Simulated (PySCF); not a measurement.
**Gas-phase XPS of cis-Si(SMe2)2Cl4, computed**

Species: cis-Si(SMe2)2Cl4, C4H12Cl4S2Si.
Geometry (PBE0-D3(BJ)/def2-SVP, Å), atoms numbered from 1 in this order:
```xyz
23
C4H12Cl4S2Si angstrom
Si    -0.8454    0.0321   -0.8396
S     -0.6335   -0.0560    1.7188
C     -1.6956   -1.4159    2.2364
C     -1.6247    1.3184    2.3302
H     -2.6474   -1.3659    1.6885
H     -1.8537   -1.3407    3.3211
H     -1.1772   -2.3489    1.9919
H     -2.5792    1.3518    1.7858
H     -1.7843    1.1808    3.4085
H     -1.0612    2.2390    2.1448
Cl    -0.6560    0.0860   -2.9501
S      1.7123    0.0065   -0.6292
C      2.2882    1.3914   -1.6266
C      2.2693   -1.3440   -1.6826
H      1.7466    1.4034   -2.5834
H      3.3706    1.2832   -1.7806
H      2.0739    2.3095   -1.0696
H      1.7423   -1.2971   -2.6464
H      3.3565   -1.2577   -1.8160
H      2.0221   -2.2813   -1.1730
Cl    -2.9570    0.0509   -0.6510
Cl    -0.5836    2.1522   -0.5419
Cl    -0.6257   -2.1078   -0.6578
```

Computed, not measured: PySCF 2.14.0, delta-SCF UKS SCAN, pcX-2 on the ionised atom, pcseg-1 elsewhere, spin-free X2C. Vertical ΔSCF values, vacuum level as zero.

Task: What binding energy does each computed site have?

Result: 
```
      atom(s)                     environment     level  binding energy (eV)  2p1/2 (eV)  above the level's lowest (eV)  count
    Cl11/Cl21           chlorine bonded to Si     Cl 1s              2827.50           –                          +0.04      2
    Cl22/Cl23           chlorine bonded to Si     Cl 1s              2827.46           –                           0.00      2
       S2/S12     sulfur bonded to 2 C and Si      S 1s              2477.98           –                           0.00      2
          Si1  silicon bonded to 4 Cl and 2 S     Si 1s              1849.17           –                           0.00      1
C3/C4/C13/C14      carbon bonded to S and 3 H      C 1s               291.51           –                           0.00      4
    Cl11/Cl21           chlorine bonded to Si  Cl 2p3/2               204.93      206.58                          +0.03      2
    Cl22/Cl23           chlorine bonded to Si  Cl 2p3/2               204.90      206.55                           0.00      2
          Si1  silicon bonded to 4 Cl and 2 S  Si 2p3/2               108.80      109.43                           0.00      1
```

The 2 Cl 1s values lie within 0.04 eV of each other; Gaussian lines of 0.5 eV full width would blend them into one maximum.

The 2 Cl 2p3/2 values lie within 0.03 eV of each other.

Task: Which effective nuclear charge Zeff reproduces each element's mean 1s value in the hydrogen-like formula E = 13.606 eV × Zeff²?

Result: C (Z = 6): mean 291.5 eV, Zeff = 4.63, Z − Zeff = 1.37; Si (Z = 14): mean 1849.2 eV, Zeff = 11.66, Z − Zeff = 2.34; S (Z = 16): mean 2478.0 eV, Zeff = 13.50, Z − Zeff = 2.50; Cl (Z = 17): mean 2827.5 eV, Zeff = 14.42, Z − Zeff = 2.58. Means run over the listed sites, weighted by atom count.

The first atom of each set that the bonding makes equivalent was ionised and stands for the set. Not every level is listed. 2p3/2 and 2p1/2 are the ΔSCF energy of one spin-free 2p hole plus the eigenvalues of a spin–orbit and ligand-field matrix of the shell. 2p1/2 minus 2p3/2 (ligand field included): Si 0.63 eV, Cl 1.65 eV. Geometry: PBE0-D3(BJ)/def2-SVP; no solvent, vibrations or thermal averaging.

The run took 84 s wall, 3.7 min CPU on an AMD EPYC 9R45 with 2 threads (shared host), and the process peaked at 1.7 GiB of memory.
